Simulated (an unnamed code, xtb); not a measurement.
One start relaxed at several levels (xtb for GFN2-xTB, else the unnamed code in def2-TZVP; the unnamed code runs restricted): C2H12Si3 (intended: SMILES C[SiH2]C([SiH3])[SiH3]), positions of C1 and Si4 exchanged.

```xyz
17

C     -1.6804    -0.8777     1.3405
Si    -0.3833     1.0864    -0.5986
C     -0.3101    -0.6500     0.0922
Si     0.8448     1.2844    -1.9918
Si     1.3384    -0.9436     0.9230
H      0.6506     0.5152    -2.7669
H      0.7359     2.2944    -2.4371
H      1.8757     1.1648    -1.6008
H     -1.7338     1.3389    -1.1225
H     -0.0880     2.0591     0.4641
H     -0.4428    -1.3801    -0.7322
H     -2.9795    -0.6586     0.6874
H     -1.6310    -2.2453     1.8786
H     -1.5146     0.0873     2.4379
H      1.3581    -2.2930     1.5068
H      2.4198    -0.8346    -0.0667
H      1.5405     0.0524     1.9859
```
Charge 0, spin multiplicity 1.

Bonds are judged by distance (1.2 times the sum of covalent radii, 1.32 for bridging hydrogen, 1.5 where pieces are held stiffly; atoms across a flat four-ring of two O, N, S or halogen bridges, and doubly bridged s-block atoms, are not joined).

```
level     first stationary point  lowering from it (kcal/mol)             final structure  point group  C–C bonds (Å)  C–Si bonds (Å)  Si–Si bonds (Å)  lowest mode (cm⁻¹)  rough cost (core-s, shared machine)
--------  ----------------------  ---------------------------  --------------------------  -----------  -------------  --------------  ---------------  ------------------  -----------------------------------
GFN2-xTB                 minimum                          0.0  C[C@H]([SiH3])[SiH2][SiH3]           C1          1.528  1.904 to 1.913            2.306                  46                                    -
PBE                      minimum                          0.0  C[C@H]([SiH3])[SiH2][SiH3]           C1          1.544  1.891 to 1.899            2.354                  38                                  700
PBE0                     minimum                          0.0  C[C@H]([SiH3])[SiH2][SiH3]           C1          1.536  1.878 to 1.886            2.346                  39                                 1000
```

GFN2-xTB: Another start of this set ends 2.55 kcal/mol lower at this level (the intended structure, SMILES C[SiH2]C([SiH3])[SiH3]; C1).
PBE: Another start of this set ends 16.6 kcal/mol lower at this level (C[SiH2][Si@H](C)[SiH3]; C1).
PBE0: Another start of this set ends 15.9 kcal/mol lower at this level (C[SiH2][Si@H](C)[SiH3]; C1).
